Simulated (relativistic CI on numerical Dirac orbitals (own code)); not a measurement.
Radial Dirac CI calculation of Es²⁺.

Command:

```sh
python run_levels.py task.json out
```

Input:

```
atom Es  Z=99  charge=2  electrons=97
nucleus A=252  rms_radius_fm=5.8505
hamiltonian dirac-coulomb  breit=on  qed=on  c_scale=1
orbitals kli  potential=per-configuration
slater_scale 1
correlation none
mixing on
grid step=0.0125 r_max=86.5
scf mixing=0.4 start=green max_iterations=150 tolerance=2e-08 node_fill=0.05
configurations
  [Rn] 5f11
end
```

Output:

```
SCF 1: [Rn] 5f11
 iter      energy (Ha)   residual   last orbital (Ha)
    1    -33894.125687   3.16e+00     -3.10367
    2    -33947.734930   1.14e+00     -1.81107
    3    -33951.298232   4.57e-01     -1.59727
    4    -33951.939935   2.28e-01     -1.63047
    5    -33952.072682   8.93e-02     -1.58678
    6    -33952.078605   2.66e-02     -1.54982
    7    -33952.083479   1.45e-02     -1.55453
    8    -33952.087731   1.15e-03     -1.56120
    9    -33952.087621   5.76e-04     -1.56099
   10    -33952.087508   5.67e-06     -1.56074
   11    -33952.087507   1.28e-06     -1.56074
   12    -33952.087507   4.21e-07     -1.56074
   13    -33952.087507   9.18e-08     -1.56074
   14    -33952.087507   4.75e-09     -1.56074
orbital energies (Ha): 5p3/2 -9.9269  5d3/2 -5.8534  5d5/2 -5.3706  6s -2.8964  6p1/2 -2.0712  6p3/2 -1.5607  5f5/2 -0.9746  5f7/2 -0.9100
configuration averages (Ha): Dirac-Coulomb, Breit, QED
  5f11                        -33952.087507   49.320110   35.247391
levels: no., configuration, term, J, E (cm-1), weight
   1 5f11                   4I*  15/2             0.0  0.92
   2 5f11                   2G*  9/2          10427.7  0.38
   3 5f11                   4I*  13/2         10661.4  0.98
   4 5f11                   2H*  11/2         11576.3  0.50
   5 5f11                   4S*  3/2          16103.2  0.33
   6 5f11                   4I*  9/2          18705.0  0.42
   7 5f11                   4I*  11/2         21305.4  0.49
   8 5f11                   4F*  7/2          22732.7  0.84
   9 5f11                   4F*  5/2          22841.5  0.56
  10 5f11                   4S*  3/2          24336.9  0.42
  11 5f11                   2K*  15/2         26793.7  0.82
  12 5f11                   4G*  9/2          27646.2  0.43
  13 5f11                   2G*  7/2          27843.9  0.39
  14 5f11                   2H*  11/2         29613.1  0.50
lowest total energy -33867.687208 Ha
end: converged
```

With so few configurations and no correlation, terms lie too far apart (by 10 to 50 % or more near neutrality), their order can be wrong, and levels of other configurations are missing. Terms and fine structure of an open d or f shell near neutrality can be off by tens of per cent either way.
